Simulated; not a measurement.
C2H9AlOSi can be A, `[CH3][AlH][O]C[SiH3]`, or B, `C[O][Al]([CH3])[SiH3]`.

Calculated with an electronic-structure code (gas phase, PBE0-D4/def2-TZVP geometries, no zero-point term in ΔE). CCSD(T)/CBS adds triple-zeta CCSD(T) − MP2 to the extrapolated MP2 energy (def2 sets, frozen cores). DFT in def2-TZVPP. B3LYP here is the variant with VWN-RPA as its local correlation; programs differ in this. One conformer a species, not always the lowest.

A:

Z-matrix (Å, degrees):
```
C
Al 1 1.939
H 1 1.095 2 111.0
H 1 1.095 2 111.2 3 -118.3
H 1 1.092 2 111.9 3 120.7
O 2 1.696 1 117.8 3 -119.5
H 2 1.588 1 125.4 3 60.7
C 6 1.406 2 132.7 1 177.3
Si 8 1.891 6 109.8 2 -112.0
H 8 1.100 6 112.2 2 9.8
H 8 1.098 6 109.6 2 127.6
H 9 1.489 8 109.0 6 59.7
H 9 1.486 8 110.4 6 -59.7
H 9 1.490 8 110.5 6 179.4
```

B:

Z-matrix (Å, degrees):
```
C
O 1 1.396
H 1 1.098 2 112.6
H 1 1.095 2 110.1 3 120.6
H 1 1.095 2 110.2 3 -120.6
Al 2 1.692 1 135.1 3 1.3
Si 6 2.461 2 118.0 1 0.3
C 6 1.944 2 117.3 1 -180.0
H 7 1.492 6 113.4 2 -11.7
H 7 1.492 6 111.6 2 -132.7
H 7 1.493 6 111.1 2 108.6
H 8 1.095 6 111.2 2 -122.6
H 8 1.092 6 111.6 2 -1.7
H 8 1.095 6 111.0 2 119.0
```

**Question.** Which is lower in electronic energy at CCSD(T)/CBS, and by how much? (Best estimate.)

**Answer.** The calculation gave: B, by 6.0 kcal/mol.

**Question.** Give E(B) − E(A) in kcal/mol with B3LYP-D4, CCSD/def2-TZVPP, PBE-D4, CCSD(T)/def2-TZVPP, ωB97M-V, B2PLYP, MP2/def2-TZVPP. (An estimate is asked.)

**Answer.** The program gave: B3LYP-D4 -5.8, CCSD/def2-TZVPP -6.2, PBE-D4 -8.4, CCSD(T)/def2-TZVPP -6.3, ωB97M-V -4.3, B2PLYP -5.6, MP2/def2-TZVPP -4.8. None reverses the order clearly.

Largest T1 diagnostic: 0.013.

Wall-clock times of runs on species here (14 atoms): PBE-D4/def2-TZVPP single point (2 runs), 3.3 to 3.5 s each; PBE0-D4/def2-TZVPP single point (2 runs), 3.9 to 4.5 s each; B97M-V/def2-TZVPP single point, 9.5 s; wB97M-V/def2-TZVPP single point (2 runs), 13 to 18 s each; PBE0-D4/def2-TZVP vibrational analysis, 3.8 min; CCSD(T)/def2-TZVPP single point (2 runs), 7.6 to 17 min each. They ran on 4 threads of Arm Neoverse V1 or Intel Xeon Platinum 8259CL. The hosts were shared with other jobs. The program was a development build.
